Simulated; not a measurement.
Values are calculated unless marked as measured or tabulated.
Q: These are the eigenvalues of the occupied orbitals of an atom or ion with whole-number occupations (hartree). Code: a radial shooting solver on a logarithmic mesh with Libxc functionals. Model: Dirac Kohn-Sham, LB94 model potential, spin-unpolarised, spherical densities, finite nucleus; Fermi nuclear charge, rms radius of each element as measured or else 0.836 A^(1/3) + 0.57 fm.

orbital  eigenvalue
1s1/2     -4347.095
2s1/2     -1036.507
2p1/2     -1014.847
2p3/2     -883.7975

Which element is it, and in what charge state? The configuration may be excited. Open shells, if any, fill j = l - 1/2 first.

A: Z = 90, thorium, charge +80: Th80+ in [Ne]. The list shows which subshells hold electrons but not how many an open one holds; the 1s level, -4347.1 hartree, gives Z - s = 93.2 by -(Z - s)^2/2, which with screening and relativity narrows Z to a few neighbours, and the depths of the outer levels then fix element, charge and occupations together.

The run behind this took 0.04 s on one thread (processor not recorded).
